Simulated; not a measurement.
Consider the cleavage of the Al–Si bond: `[SiH3][Al]1[CH2]C[O]1` + NH₃ → `[NH2][Al]1[CH2]C[O]1` + SiH₄.

Gas-phase electronic energies from the program, PBE0-D4/def2-TZVP geometries. CCSD(T)/CBS adds triple-zeta CCSD(T) − MP2 to the extrapolated MP2 energy (def2 sets, frozen cores). This one scheme is used for every species. Functionals use def2-TZVPP. One conformer a species, not always the lowest.

```csv
level,ΔE (kJ/mol),difference from CCSD(T)/CBS
PBE-D4,-62.6,18.6
r2SCAN-D4,-79.2,2.0
PBE0-D4,-68.1,13.1
ωB97X-V,-81.4,-0.2
B2PLYP,-87.0,-5.8
PBE,-63.1,18.1
r2SCAN,-79.5,1.7
HF/def2-TZVPP,-96.0,-14.8
MP2/def2-TZVPP,-90.6,-9.4
SCS-MP2/def2-TZVPP,-91.7,-10.5
HF/def2-QZVPP,-96.9,-15.7
MP2/def2-QZVPP,-90.9,-9.7
SCS-MP2/def2-QZVPP,-92.1,-10.9
HF/CBS(def2),-97.0,-15.8
MP2/CBS(def2),-90.5,-9.3
CCSD/CBS(def2),-83.5,-2.3
CCSD(T)/CBS,-81.2,0
```

Largest T1 diagnostic among the species: 0.014.

In def2-TZVPP, CCSD(T) changes the Hartree–Fock value by +14.7 kJ/mol (the triples alone add +2.4 kJ/mol) and MP2 changes it by +5.3 kJ/mol. From PBE to PBE0 (25 % exact exchange), in def2-TZVPP and without D4, ΔE moves by −5.6 kJ/mol.

CCSD(T)/CBS has its own doubt, a few kJ/mol and more with outer-core shells, so smaller differences from it don't rank the levels.

Wall times of runs on species here (4 to 12 atoms): PBE0-D4/def2-TZVPP single point (4 runs), 0.45 to 3.8 s each; CCSD(T)/def2-TZVPP single point (4 runs), 1 s to 3.1 min each. They ran on 2 to 4 threads of AMD EPYC 7R13 or Arm Neoverse V1 (where recorded). Some hosts were shared, and the program was a development build.
